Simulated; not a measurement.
These are the eigenvalues of the occupied orbitals of an atom or ion with whole-number occupations (eV). Calculated with a radial shooting solver on a logarithmic mesh with Libxc functionals: scalar-relativistic Kohn-Sham, BLYP, spin-polarised, spherical densities, finite nucleus; Fermi nuclear charge, rms radius of each element as measured or else 0.836 A^(1/3) + 0.57 fm.

| orbital | eigenvalue |
|---|---|
| 1s up | -122635.9 |
| 1s down | -122631.3 |
| 2s up | -25911.15 |
| 2s down | -25908.62 |
| 2p up | -22078.42 |
| 2p down | -22074.65 |
| 3s up | -9056.681 |
| 3s down | -9052.648 |
| 3p up | -7982.996 |
| 3p down | -7978.444 |
| 3d up | -7103.032 |
| 3d down | -7098.840 |
| 4s up | -4417.235 |
| 4s down | -4397.313 |
| 4p up | -4014.654 |

Which element is it, and in what charge state? The configuration may be excited. Open shells, if any, are filled with parallel spins first.

Answer. Z = 93, neptunium, charge +60: Np60+ in [Ar] 3d10 4s2 4p3. The list shows which subshells hold electrons but not how many an open one holds; the 1s level, -4506.8 hartree, gives Z - s = 94.9 by -(Z - s)^2/2, which with screening and relativity narrows Z to a few neighbours, and the depths of the outer levels then fix element, charge and occupations together.

Timing: the calculation behind this took 0.19 s (wall time) on one thread (processor not recorded).
